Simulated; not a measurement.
The radon ion Rn+, 85 electrons, occupied as [Hg] 6p4 7f1 (not the ground configuration).

Method: Dirac Kohn-Sham, PBE, spin-unpolarised, spherical densities, finite nucleus; open shells are shared between the two j in proportion to 2j + 1; Fermi nuclear charge, rms radius 5.6915 fm; computed with a radial shooting solver on a logarithmic mesh with Libxc functionals.

Energy parts (eV):
total: -642484.35
kinetic: 761069.13
electron-nucleus: -1635284.54
Hartree: 243259.54
exchange-correlation: -11528.48

Orbitals (lengths in bohr, moments of r in powers of bohr; r(90%) holds 90 % of the orbital's charge):
orbital      occ.  eigenvalue (eV)  r(90%)      <r>  small-component weight
1s1/2           2        -98373.12  0.0277  0.01505                1.09e-01
2s1/2           2        -17911.95  0.0985  0.06253                2.53e-02
2p1/2           2        -17243.95  0.0857  0.05103                2.55e-02
2p3/2           4        -14493.50  0.0982  0.06045                2.21e-02
3s1/2           2        -4405.580   0.240   0.1626                8.60e-03
3p1/2           2        -4100.281   0.231   0.1532                8.56e-03
3p3/2           4        -3478.217   0.255   0.1703                7.57e-03
3d3/2           4        -2979.058   0.229   0.1475                7.46e-03
3d5/2           6        -2848.805   0.236   0.1526                7.20e-03
4s1/2           2        -1063.521   0.511   0.3565                3.03e-03
4p1/2           2        -928.5242   0.517   0.3563                2.93e-03
4p3/2           4        -772.1681   0.566   0.3915                2.55e-03
4d3/2           4        -552.8370   0.583   0.3924                2.34e-03
4d5/2           6        -523.7017   0.599   0.4033                2.25e-03
4f5/2           6        -237.4321   0.635   0.4043                1.90e-03
4f7/2           8        -230.3905   0.643   0.4101                1.86e-03
5s1/2           2        -218.2538    1.09   0.7697                8.82e-04
5p1/2           2        -169.2850    1.16   0.8114                7.93e-04
5p3/2           4        -136.5971    1.28   0.8952                6.69e-04
5d3/2           4         -66.2190    1.56    1.054                4.84e-04
5d5/2           6         -61.7781    1.61    1.088                4.56e-04
6s1/2           2         -38.1570    2.59    1.812                1.80e-04
6p1/2     1.33333         -26.0050    3.01    2.081                1.35e-04
6p3/2     2.66667         -21.6471    3.37    2.325                1.08e-04
7f5/2    0.428571          -1.5833    24.7    17.69                7.50e-06
7f7/2    0.571429          -1.5717    24.8    17.64                7.63e-06

The highest occupied level is 7f7/2 at -1.572 eV. The density falls to 0.001 e/bohr^3 at r = 4.03 bohr.

Cost: the run behind this took 0.23 s (wall time) on one thread (processor not recorded).
